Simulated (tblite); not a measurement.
Method: GFN2-xTB as coded in tblite; computed harmonic values from a numerical Hessian at the method's own geometry, unscaled. Errors from tens to a few hundred cm⁻¹ against measured bands are possible. Modes of hydrogen on germanium and silicon can be 10 to 20 % off. One conformer each. Thermal functions are those of the rigid rotor and harmonic oscillator, without mixing of conformers.

Question: Order these by their zero-point energy, highest first (kcal/mol).
A. `[SiH2]1[C@@H](C(C)=C)[C@@H]([SiH2]C=C1)F`
B. `C=C(C)[C@@H]1C[CH2][GeH2][CH2]1`
C. `CC1=C(F)[SiH2][Si@@H]1C1CCC1`
D. `N(=C/[C@](C)([SiH2]C)NC)/C`
E. `CN[Si@H]1C[Si@H](N)C1`

Answer: D (131.6), B (115.4), C (110.1), A (107.3), E (93.6).

```tsv
SMILES	atoms	mass (u)	symmetry number	modes under 300 cm⁻¹	ZPE (kcal/mol)	S translation (cal/(mol K))	S rotation	S vibration	S	Cp
C/N=C\[C@@](C)(NC)[SiH2]C	25	144.11	1	12	131.6	38.8	28.6	27.5	95.0	37.7
C=C(C)[C@@H]1C[CH2][GeH2][CH2]1	22	172.03	1	6	115.4	39.4	28.5	16.7	84.6	28.5
CC1=C(F)[SiH2][Si@@H]1C1CCC1	23	172.05	1	10	110.1	39.4	29.8	29.0	98.1	36.4
C=C(C)[C@@H]1[SiH2]C=C[SiH2][C@H]1F	23	172.05	1	10	107.3	39.4	29.4	24.0	92.8	36.4
CN[Si@H]1C[Si@H](N)C1	19	132.05	1	9	93.6	38.6	27.6	21.0	87.3	31.0
```

Entropies and Cp are for 200 K and 1 bar.

Run times: 5 timed runs behind this (GFN2-xTB harmonic vibrations; inputs of 19 to 25 atoms) needed 1.3 to 2.4 s of wall time each (median 1.4 s), on one thread of various Arm Neoverse processors. The hosts were shared with other jobs.
